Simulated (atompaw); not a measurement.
# What the settings do to the PAW (atompaw) potential of Pa (Z = 91)

Base potential:

protactinium (Pa), PAW, made with atompaw 4.2.0.5 (PBE, scalar-relativistic). Core [Xe] 4f14 5d10, reference 5f2 6s2 6p6 6d1 7s1.75 7p0.25. Waves: 6s (bound): rc 1.95 bohr; 7s (bound): rc 3.00 bohr; 6p (bound): rc 2.35 bohr; 7p (bound): rc 2.90 bohr; 6d (bound): rc 3.00 bohr; 6d channel at 0.2 Ry: rc 3.00 bohr; 5f (bound): rc 1.15 bohr; 5f channel at 0.2 Ry: rc 3.00 bohr. Local part: troulliermartins scheme with l = 4 at 0 Ry, radius 2.80 bohr. Core correction: smooth core density matched at 1.55 bohr. Augmentation charge: sinc compensation charge, radius 2.65 bohr; PAW radius 3.00 bohr; waves and projectors: custom rrkj gramschmidtortho.

Cutoffs, loose and tight: the cutoffs (Ry, on a coarse ladder) from which the occupation-weighted sum of valence levels, in a spherical-Bessel basis at the reference potential, stays within 10 and 1 mRy of its value at 400 Ry. They see the waves, projectors and local potential, not the compensation charge or the core. A dash means not determined.

```tsv
change	outcome	cutoff, loose	cutoff, tight	bound ghosts
base	generated	90 Ry	160 Ry	none
all radii scaled by about 0.75 (s 1.46, p 1.78, d 2.26, f 0.86 bohr); local potential troulliermartins scheme with l = 4 at 0 Ry, radius 2.10 bohr; augmentation sinc compensation charge, radius 2.00 bohr; PAW radius 2.26 bohr; waves and projectors: custom rrkj gramschmidtortho; core correction smooth core density matched at 1.16 bohr	failed: atompaw: The overlap operator has at least one negative eigenvalue!	–	–	–
all radii scaled by about 0.83 (s 1.62, p 1.96, d 2.50, f 0.96 bohr); local potential troulliermartins scheme with l = 4 at 0 Ry, radius 2.34 bohr; augmentation sinc compensation charge, radius 2.22 bohr; PAW radius 2.50 bohr; waves and projectors: custom rrkj gramschmidtortho; core correction smooth core density matched at 1.30 bohr	failed: atompaw: The overlap operator has at least one negative eigenvalue!	–	–	–
all radii scaled by about 0.91 (s 1.78, p 2.14, d 2.74, f 1.04 bohr); local potential troulliermartins scheme with l = 4 at 0 Ry, radius 2.56 bohr; augmentation sinc compensation charge, radius 2.42 bohr; PAW radius 2.74 bohr; waves and projectors: custom rrkj gramschmidtortho; core correction smooth core density matched at 1.42 bohr	failed: atompaw: The overlap operator has at least one negative eigenvalue!	–	–	–
all radii scaled by about 1.09 (s 2.12, p 2.56, d 3.26, f 1.26 bohr); local potential troulliermartins scheme with l = 4 at 0 Ry, radius 3.04 bohr; augmentation sinc compensation charge, radius 2.88 bohr; PAW radius 3.26 bohr; waves and projectors: custom rrkj gramschmidtortho; core correction smooth core density matched at 1.68 bohr	generated	80 Ry	120 Ry	none
```

Q: What comes out with this change to the base: all radii scaled by about 1.18 (s 2.30, p 2.78, d 3.54, f 1.36 bohr); local potential troulliermartins scheme with l = 4 at 0 Ry, radius 3.30 bohr; augmentation sinc compensation charge, radius 3.14 bohr; PAW radius 3.54 bohr; waves and projectors: custom rrkj gramschmidtortho; core correction smooth core density matched at 1.84 bohr?

A: outcome: generated; cutoff, loose: 70 Ry; cutoff, tight: 110 Ry; bound ghosts: none.

Q: What comes out with this change to the base: all radii scaled by about 1.26 (s 2.46, p 2.96, d 3.78, f 1.46 bohr); local potential troulliermartins scheme with l = 4 at 0 Ry, radius 3.54 bohr; augmentation sinc compensation charge, radius 3.34 bohr; PAW radius 3.78 bohr; waves and projectors: custom rrkj gramschmidtortho; core correction smooth core density matched at 1.96 bohr?

A: outcome: generated; cutoff, loose: 60 Ry; cutoff, tight: 100 Ry; bound ghosts: none.

Reading the sweep of the scale of all radii (base = 1) (base included, trends over the rows without a ghost): The loose cutoff falls from 90 Ry at 1 to 60 Ry at 1.26. A larger radius leaves more room for a smooth pseudo-wave, so fewer plane waves are needed; a smaller one forces it to follow the all-electron wave where it bends sharply. The generation fails at 0.75, 0.83, 0.91.

Time and hardware: 7 timed runs behind this (3 unconverged or failed) lasted 9.9 to 11 s of wall time each (median 11 s), on one thread (processor not recorded).
